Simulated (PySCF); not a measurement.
prop-1-ynylcyclopropane (C6H8), SMILES CC#CC1CC1.

The structure is a stationary point at B3LYP-D3(BJ)/def2-SVP.

Two levels are set side by side: PBE/def2-TZVP (PySCF) and r2SCAN/def2-TZVP (PySCF). Same geometry, gas phase. Differences are taken from unrounded values.

```tsv
quantity	r2SCAN
orbital gap (eV)	6.28
highest occupied level (eV)	-5.73
lowest empty level (eV)	0.55
dipole moment (D)	0.18
mean polarisability (bohr³)	71.9
```

### Question
What does PBE give, and how far is it from r2SCAN? (An estimate is asked for; the answer gives what the named calculation found.)

### Answer

```
quantity                       PBE  PBE minus r2SCAN
---------------------------  -----  ----------------
orbital gap (eV)              5.72             -0.56
highest occupied level (eV)  -5.56              0.17
lowest empty level (eV)       0.17             -0.39
dipole moment (D)             0.15             -0.02
mean polarisability (bohr³)   73.3               1.4
```

Rough cost on one machine, each run with all the roots and properties that it gave: r2SCAN against PBE about 4 times.
